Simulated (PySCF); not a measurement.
Species: C₆H₉FO₂.
Numbering: `[CH3:1][O:2][C@@H:3]1[CH2:4][C@@H:5]2[O:6][C@:7]2([F:8])[CH2:9]1` (hydrogens: H10, H11, H12 on C1; H13 on C3; H14, H15 on C4; H16 on C5; H17, H18 on C9)

Computed geometry: GFN2-xTB, gas phase.

Problem. What internal coordinates does the optimisation give?

Solution. 
```json
{"bond": "C1–O2", "length (pm)": "140.5"}
{"bond": "O2–C3", "length (pm)": "140.6"}
{"bond": "C3–C4", "length (pm)": "154.9"}
{"bond": "C4–C5", "length (pm)": "151.2"}
{"bond": "C5–O6", "length (pm)": "141.6"}
{"bond": "O6–C7", "length (pm)": "137.0"}
{"bond": "C7–F8", "length (pm)": "135.7"}
{"bond": "C7–C9", "length (pm)": "150.7"}
{"bond": "C3–C9", "length (pm)": "155.3"}
{"bond": "C5–C7", "length (pm)": "145.9"}
{"bond": "C1–H10, C1–H12", "length (pm)": "109.2"}
{"bond": "C1–H11", "length (pm)": "109.8"}
{"bond": "C3–H13", "length (pm)": "110.2"}
{"bond": "C4–H14", "length (pm)": "108.9"}
{"bond": "C4–H15", "length (pm)": "108.9"}
{"bond": "C5–H16", "length (pm)": "108.1"}
{"bond": "C9–H17", "length (pm)": "109.0"}
{"bond": "C9–H18", "length (pm)": "108.9"}
```

Bonds in one row agree within 1 pm and their mean is given. A selection of angles:
```json
{"angle": "O2–C1–H10", "degrees": "106.1"}
{"angle": "O2–C1–H11", "degrees": "111.0"}
{"angle": "H10–C1–H11", "degrees": "109.5"}
{"angle": "C1–O2–C3", "degrees": "114.9"}
{"angle": "O2–C3–C4", "degrees": "107.4"}
{"angle": "O2–C3–C9", "degrees": "112.9"}
{"angle": "O2–C3–H13", "degrees": "108.9"}
{"angle": "C4–C3–C9", "degrees": "107.1"}
{"angle": "C4–C3–H13", "degrees": "110.7"}
{"angle": "C9–C3–H13", "degrees": "109.8"}
{"angle": "C3–C4–C5", "degrees": "105.6"}
{"angle": "C3–C4–H14", "degrees": "111.5"}
{"angle": "C3–C4–H15", "degrees": "108.6"}
{"angle": "C5–C4–H14", "degrees": "109.7"}
{"angle": "C5–C4–H15", "degrees": "111.7"}
{"angle": "H14–C4–H15", "degrees": "109.6"}
{"angle": "C4–C5–O6", "degrees": "114.5"}
{"angle": "C4–C5–C7", "degrees": "108.8"}
{"angle": "C4–C5–H16", "degrees": "121.2"}
{"angle": "O6–C5–C7", "degrees": "56.9"}
{"angle": "O6–C5–H16", "degrees": "115.7"}
{"angle": "C7–C5–H16", "degrees": "123.2"}
{"angle": "C5–O6–C7", "degrees": "63.1"}
{"angle": "O6–C7–F8", "degrees": "116.5"}
{"angle": "O6–C7–C9", "degrees": "117.6"}
{"angle": "F8–C7–C9", "degrees": "117.0"}
{"angle": "C5–C7–O6", "degrees": "60.0"}
{"angle": "C5–C7–F8", "degrees": "122.3"}
{"angle": "C5–C7–C9", "degrees": "111.4"}
{"angle": "C7–C9–H17", "degrees": "109.2"}
{"angle": "C7–C9–H18", "degrees": "111.2"}
{"angle": "C3–C9–C7", "degrees": "104.0"}
{"angle": "C3–C9–H17", "degrees": "111.9"}
{"angle": "C3–C9–H18", "degrees": "111.1"}
{"angle": "H17–C9–H18", "degrees": "109.4"}
```

Dihedral angles: C1–O2–C3–C4 -165° (antiperiplanar); O2–C3–C4–C5 -105° (anticlinal); C3–C4–C5–O6 53° (synclinal); C4–C5–O6–C7 -97° (anticlinal); C5–O6–C7–F8 -114° (anticlinal); O6–C7–C9–C3 -54° (synclinal); O2–C3–C9–C7 100° (anticlinal); C4–C5–C7–O6 108° (anticlinal).

The 5-membered ring C3–C4–C5–C7–C9 has internal angles of 104.0° to 111.4° (sum 537°, against 540° for a flat polygon); it is puckered, 0.08 Å rms from its mean plane, widest ring torsion 18°. The C–C distances run from 1.459 Å (C5–C7, drawn single) to 1.553 Å (C3–C9, drawn single), a spread of 0.094 Å. The C–O distances run from 1.370 Å (O6–C7, drawn single) to 1.416 Å (C5–O6, drawn single), a spread of 0.046 Å. Of the pairs four or more bonds apart, H12···H18 is among the closest relative to their van der Waals radii: 2.26 Å, 94 % of the sum of Bondi's values. The 3-membered ring C5–O6–C7 has internal angles of 56.9° to 63.1°. O2 (ether oxygen) is bent (angle 114.9°).

Point group: C1 (no symmetry element, even within 0.4 Å). No GFN2-xTB frequencies stand behind this structure, so it isn't proved a minimum. The numbers are those of one conformer.

The PBE0/pcSseg-1 NMR shielding run behind this (18 atoms in its input) needed 33 s of wall time on one thread (processor not recorded).
